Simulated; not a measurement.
S2+, configuration [Ne] 3s2 3p2. Calculated with a radial shooting solver on a logarithmic mesh with Libxc functionals: non-relativistic Kohn-Sham, RPBE, spin-unpolarised, spherical densities, point nucleus.

Normalised radial functions P(r) = r R(r), r in bohr:

```
   r/bohr * 4s (the largest magnitude, 0.593, reaches the edge; | marks zero)
 0.009014                             | *
  0.01164                             | *
  0.01516                             |  *
  0.01974                             |  *
  0.02571                             |   *
  0.03347                             |   *
  0.04359                             |    *
  0.05675                             |    *
   0.0739                             |   *
  0.09623                             |  *
   0.1243                             *
   0.1619                          *  |
   0.2108                       *     |
   0.2744                     *       |
   0.3574                     *       |
   0.4653                        *    |
   0.6059                             |*
    0.789                             |        *
    1.027                             |             *
    1.327                             |             *
    1.728                             |    *
     2.25                   *         |
     2.93      *                      |
    3.815  *                          |
    4.968         *                   |
    6.469                   *         |
    8.423                          *  |
    10.97                            *|
```

4s (empty): eigenvalue -11.827 eV, 3 radial nodes at r = 0.129, 0.582, 1.90 bohr, <r> = 3.95 bohr, 90 % of the charge inside 5.65 bohr.

Timing: the calculation behind this needed 0.09 s (wall time) on one thread (processor not recorded).
